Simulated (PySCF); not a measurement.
29Si chemical shifts

One conformer, non-relativistic, fast rotation and ring inversion assumed for equivalent nuclei, no solvent model. PBE0/pcSseg-1 with gauge-including orbitals; GFN2-xTB structure; PySCF.

Shieldings were converted by a linear fit to measured shifts: 29Si: δ = 279.94 − 0.822σ (rms 8.9 ppm, 72 shifts, 25.8 ppm with the 6 outliers that the fit left out vs TMS, solution or neat liquid). Occasional misses reach two or three times the rms, and more in compound classes unlike the fitted ones.

Task: Give the 29Si shifts of `CO[C@@H]1O[SiH2]OC[C@@H]1Cl`.

Result: 
| compound | environment | δ (ppm) |
| --- | --- | --- |
| CO[C@@H]1O[SiH2]OC[C@@H]1Cl | silicon bonded to 2 O, 2 H, in a 6-membered ring | -32.5 |

Task: Match the shifts -5.7, -14.2, -29.4, -52.0, -70.2 ppm to `C/C=C\C=C/S[SiH3]`, `N#C/C=C1\CC=C[SiH2]O1`, `CO[C@@H]1CO[Si@@H](CCl)O1`, `CO[C@@]1(C)CO[Si@H](Cl)O1`, `N#CCC[C@@H]1OCC(=O)[SiH2]1`.

Result: -5.7: CO[C@@H]1CO[Si@@H](CCl)O1 (silicon bonded to C, 2 O, H, in a 5-membered ring); -14.2: CO[C@@]1(C)CO[Si@H](Cl)O1 (silicon bonded to Cl, 2 O, H, in a 5-membered ring); -29.4: N#C/C=C1\CC=C[SiH2]O1 (silicon bonded to C, O, 2 H, in a 6-membered ring); -52.0: C/C=C\C=C/S[SiH3] (silicon bonded to S, 3 H); -70.2: N#CCC[C@@H]1OCC(=O)[SiH2]1 (silicon bonded to 2 C, 2 H, in a 5-membered ring).

Run times: 6 timed runs behind this (PBE0/pcSseg-1 NMR shielding; inputs of 16 to 19 atoms) needed 57 s to 1.7 min of wall time each (median 77 s), on one thread of various Arm Neoverse and Intel Xeon processors. The hosts were shared, so the times are rough.
